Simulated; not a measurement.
Gas-phase electronic energies from the program, PBE0-D4/def2-TZVP geometries. CCSD(T)/CBS is the MP2 limit (def2-TZVPP, def2-QZVPP) plus CCSD(T) − MP2 in def2-TZVPP, frozen cores. This one scheme is used for every species. Each species was taken in one conformer, which may not be the lowest.

Reaction (ligand exchange at the Al–C bond): `O/C(S)=[CH]/[AlH2]` + `[SiH3]N[SiH3]` → `[AlH2][N]([SiH3])[SiH3]` + `C=C(O)S`

```
                  species  CCSD(T)/CBS(def2) energy (Eh)
     `O/C(S)=[CH]/[AlH2]`                     -794.03764
          `[SiH3]N[SiH3]`                     -637.10515
`[AlH2][N]([SiH3])[SiH3]`                     -879.74595
                `C=C(O)S`                     -551.42826
```

(1) Work out ΔE.

Largest T1 diagnostic among the species: 0.013.

Answers

(1) ΔE = (-879.74595) + (-551.42826) − (-794.03764) − (-637.10515) = -0.03142 Eh = -82.5 kJ/mol.

The D4 term adds −4.3 kJ/mol with B3LYP and −2.3 kJ/mol with PBE0; it sums over pairs of atoms, weighted by their polarisabilities, and B3LYP, whose exchange is more repulsive, gets the larger term. In def2-TZVPP, CCSD(T) changes the Hartree–Fock value by −7.4 kJ/mol (the triples alone add −0.4 kJ/mol) and MP2 changes it by −5.3 kJ/mol.

B3LYP here is the variant with VWN-RPA as its local correlation; programs differ in this.

Wall-clock times of runs on species here (8 to 12 atoms): PBE0-D4/def2-TZVPP single point (4 runs), 1.9 to 4.3 s each; PBE0-D4/def2-TZVP vibrational analysis (3 runs), 86 s to 2.8 min each. They ran on 2 to 4 threads of Arm Neoverse V1 or Intel Xeon 6975P-C (where recorded). Some hosts were shared, so the times are rough. The program was a development build.
